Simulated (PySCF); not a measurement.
**Unknowns**

PySCF calculation with GIAO PBE0/pcSseg-1 shieldings and geometry from GFN2-xTB; one conformer, in vacuum, averaged over atoms made equivalent by symmetry, fast rotation or ring inversion, non-relativistic Hamiltonian.

δ = σ(ref) − σ, references computed at the same level: ¹H (σ = 31.72 ppm) and ¹³C (σ = 186.93 ppm) against TMS. Splittings of carbon signals by F and P are missing where no couplings were computed. Where no couplings were computed, multiplicities follow the n + 1 count of equivalent neighbours, and m marks all less simple cases (inequivalent or close neighbours, rings, F or P nearby). Shifts are as computed. Against solution values, carbons near 30 ppm lie about +3 ppm off and those near 130 ppm about +5 ppm. Of 1211 compounds with measured shifts, 218 miss one by over three times the rms of a fit or turn the order of signals round; such compounds aren't used in these exercises.

Problem. C6H11N3Si. ¹H NMR (400 MHz, computed): δ 7.60 (s, 1H), 6.94 (m, 1H), 6.89 (m, 1H), 5.71 (m, 1H), 5.56 (sept, 1H), 0.58 (d, 6H). ¹³C{¹H} NMR (computed): δ 154.3, 140.5, 132.6, 124.3, -1.3. What is it?

Solution. SMILES C1=NN([SiH](C)C)N=C1C=C. The formula gives 4 degrees of unsaturation (1 ring in the answer). 5 carbon signals for 6 carbons: some carbons are equivalent by symmetry or fast rotation. Carbon types of the structure: 1 × C, 2 × CH, 1 × CH2, 2 × CH3, leaving 1 H on heteroatoms. δC 154.3: substituted aromatic carbon next to a ring nitrogen. δC 140.5: aromatic CH next to a ring nitrogen; the adjacent pyridine-type nitrogen withdraws density from it. δC 132.6: alkene CH; the olefinic region. δC 124.3: terminal =CH2 carbon; the olefinic region.

The shifts were computed for this structure.

Problem. C7H9F3O. ¹H NMR (300 MHz, computed): δ 6.57 (m, 1H), 4.51 (m, 1H), 3.12 (m, 1H), 2.81 (m, 1H), 2.41 (m, 1H), 2.27 (m, 1H), 1.89 (m, 1H), 1.76 (m, 1H), 1.70 (m, 1H). ¹³C{¹H} NMR (computed): δ 121.5 (CH), 92.2 (CH), 51.7 (CH), 49.8 (CH), 47.3 (CH), 27.4 (CH2), 27.2 (CH2). What is it?

Solution. `FC(F)[C@@H]1[C@H]2O[C@H]2CC[C@H]1F`. Rings plus π bonds: 2 (2 rings in the answer). 7 carbon signals for 7 carbons: no two carbons are equivalent. Carbon types of the structure: 5 × CH, 2 × CH2, which accounts for all hydrogens. δC 121.5: sp3 CH bonded to 2 F; 2 electronegative neighbours deshield it. δC 92.2: sp3 CH bonded to F; deshielded by the electronegative neighbour. δH 6.57: hydrogen on an sp3 CH bonded to 2 F; its carbon carries F, hence the downfield position. δH 3.12, 2.81: hydrogen on an epoxide ring carbon; its carbon carries O, an electronegative neighbour.

The shifts were computed for this structure.

Problem. C6H11N3Si. ¹H NMR (600 MHz, computed): δ 5.29 (s, 3H), 2.56 (s, 3H), 1.97 (m, 1H), 0.97 (m, 2H), 0.69 (m, 2H). ¹³C{¹H} NMR (computed): δ 146.3 (C), 145.9 (C), 13.0 (CH3), 7.7 (CH2), 7.5 (CH). What is it?

Solution. SMILES Cc1nnn([SiH3])c1C1CC1. Rings plus π bonds: 4 (2 rings in the answer). 5 carbon signals for 6 carbons: some carbons are equivalent by symmetry or fast rotation. Carbon types of the structure: 2 × C, 1 × CH, 2 × CH2, 1 × CH3, leaving 3 H on heteroatoms. δC 146.3, 145.9: substituted aromatic carbon next to a ring nitrogen. δC 13.0: methyl carbon on an aromatic ring; saturated and bonded to C and H only. δC 7.7, 7.5: three-membered-ring carbon; carbons of three-membered rings are unusually shielded. δH 2.56: hydrogen on a methyl carbon on an aromatic ring; benzylic-type position, deshielded by the ring.

The data come from this structure; uniqueness wasn't tested.

Problem. C5H8O4. ¹H NMR (300 MHz, computed): δ 8.06 (s, 1H), 4.70 (q, 1H), 4.05 (s, 3H), 1.54 (d, 3H). ¹³C{¹H} NMR (computed): δ 178.9 (C), 165.9 (CH), 74.7 (CH), 53.0 (CH3), 18.8 (CH3). What is it?

Solution. `COC(=O)[C@@H](C)OC=O`. Rings plus π bonds: 2 (no ring in the answer). 5 carbon signals for 5 carbons: no two carbons are equivalent. Carbon types of the structure: 1 × C, 2 × CH, 2 × CH3, which accounts for all hydrogens. δC 178.9, 165.9: ester carbonyl carbon; it is a carbonyl in resonance with an O or N lone pair, the region of acids, esters and amides. δC 74.7: sp3 CH bonded to O, α to a carbonyl; pulled downfield by the heteroatom. δC 53.0: methyl carbon bonded to O; deshielded by the electronegative neighbour. δH 4.70: hydrogen on an sp3 CH bonded to O, α to a carbonyl; its carbon carries O, hence the downfield position.

The shifts were computed for this structure.

Time and hardware: 4 timed runs behind this (PBE0/pcSseg-1 NMR shielding; inputs of 17 to 21 atoms) took 34 s to 2.1 min of wall time each, on one thread of Arm Neoverse V1 (where recorded). Some hosts were shared, so the times are rough.
